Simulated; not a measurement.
Minus the highest occupied eigenvalue as an estimate of the ionisation energy, Es20+ to Es39+. The LB94 potential has the -1/r tail that LDA and GGA lack but no energy functional. Method: non-relativistic Kohn-Sham, LB94 model potential, spin-polarised, spherical densities, point nucleus; open shells are filled with parallel spins first (spin-orbit coupling, left out, can overturn this in heavy ions); relativity is left out, which matters for an element this heavy; computed with a radial shooting solver on a logarithmic mesh with Libxc functionals.

species	configuration	HOMO	-e(HOMO) (eV)	<r> (bohr)	IE, NIST (eV)	kind
Es20+	[Xe] 4f14 5d10 6s1	6s up	387.95	1.15	421	theory
Es21+	[Xe] 4f14 5d10	5d	585.28	0.705	576	theory
Es22+	[Xe] 4f14 5d9	5d down	617.09	0.698	606	theory
Es23+	[Xe] 4f14 5d8	5d down	649.33	0.692	638	theory
Es24+	[Xe] 4f14 5d7	5d down	682.00	0.686	672	theory
Es25+	[Xe] 4f14 5d6	5d down	715.13	0.679	705	theory
Es26+	[Xe] 4f14 5d5	5d up	751.90	0.676	738	theory
Es27+	[Xe] 4f14 5d4	5d up	785.77	0.670	790	theory
Es28+	[Xe] 4f14 5d3	5d up	820.04	0.664	824	theory
Es29+	[Xe] 4f14 5d2	5d up	854.72	0.659	861	theory
Es30+	[Xe] 4f14 5d1	5d up	889.84	0.653	895	theory
Es31+	[Xe] 4f14	5p	1042.4	0.627	1060	theory
Es32+	[Kr] 4d10 4f14 5s2 5p5	5p down	1079.3	0.622	1100	theory
Es33+	[Kr] 4d10 4f14 5s2 5p4	5p down	1116.8	0.618	1140	theory
Es34+	[Kr] 4d10 4f14 5s2 5p3	5p up	1156.4	0.616	1180	theory
Es35+	[Kr] 4d10 4f14 5s2 5p2	5p up	1194.3	0.612	1310	theory
Es36+	[Kr] 4d10 4f14 5s2 5p1	5p up	1232.7	0.607	1360	theory
Es37+	[Kr] 4d10 4f14 5s2	5s	1338.1	0.595	1480	theory
Es38+	[Kr] 4d10 4f14 5s1	5s up	1378.2	0.592	1530	theory
Es39+	[Kr] 4d10 4f14	4f	1851.8	0.294	1690	theory

Reference values: NIST Atomic Spectra Database (exp. = measured, semi-emp. = semi-empirical, theory = theoretical value adopted there). Relativity is left out here, which matters for elements this heavy. Open shells are spherical and high-spin; term and fine-structure splittings are not resolved. For the highly charged ions the gap to NIST does not measure LB94 alone. Relativity, which these runs lack, binds the s electron of Es38+ more strongly by about 33 eV (Dirac minus Schroedinger energy of a one-electron ion with the same level; inner penetration adds to it), while NIST minus -e(HOMO) is 151.83 eV. Steps in the NIST column where removal passes from j = l + 1/2 to j = l - 1/2 have no counterpart in these runs.

Run times: 20 timed runs behind this needed 0.22 to 0.3 s of wall time each (median 0.27 s), on one thread (processor not recorded).
